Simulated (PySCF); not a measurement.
Isomers of [C8H9]+ (charge +1), mass 105.070 u with the commonest isotopes. Level of theory: PBE0-D3(BJ)/def2-SVP geometry optimisation, gas phase in PySCF. One conformer each, none proved a minimum here; rigid rotors.

Question: Order these by rotational constant C, smallest first.
A. `[CH3:1][CH+:2][c:3]1[cH:4][cH:5][cH:6][cH:7][cH:8]1` (charge +1) with C1–C2–C3–C4 0°
B. `[CH2+]c1ccccc1C`
C. `CC1=CC=CC=C[CH+]1`

Answer: A (1160 MHz), C (1262 MHz), B (1334 MHz).

Question: Order these by radius of gyration √(Σ m r²/M), smallest first.
A. `[CH3:1][CH+:2][c:3]1[cH:4][cH:5][cH:6][cH:7][cH:8]1` (charge +1) with C1–C2–C3–C4 0°
B. `c1ccccc(C)[cH+]1`
C. `c1c(c(ccc1)C)[CH2+]`

Answer: C (1.903 Å), B (1.956 Å), A (2.040 Å).

Question: Order these by dipole moment (about the centre of mass), smallest first.
A. `[CH3:1][CH+:2][c:3]1[cH:4][cH:5][cH:6][cH:7][cH:8]1` (charge +1) with C1–C2–C3–C4 0°
B. `CC1=CC=CC=C[CH+]1`
C. `[CH2+]c1ccccc1C`

Answer: B (0.55 D), C (1.62 D), A (2.20 D).

```csv
SMILES,point group,Ia (u·Å²),Ib (u·Å²),Ic (u·Å²),κ,μa (D),μb (D),μc (D)
[CH2+]c1ccccc1C,Cs,157.69,224.32,378.83,-0.02,0.89,1.35,0.00
Cc1ccccc[cH+]1,Cs,135.88,267.72,400.45,-0.49,0.53,0.00,0.12
C[CH+]c1ccccc1,Cs,102.65,336.25,435.86,-0.82,2.15,0.44,0.00
```

Cost: 3 timed runs behind this (PBE0-D3(BJ)/def2-SVP geometry optimisation; inputs of 17 atoms) took 46 s to 1.8 min of wall time each, on one thread of Intel Xeon Platinum 8488C (where recorded). Some hosts were shared with other jobs, which can slow a run.
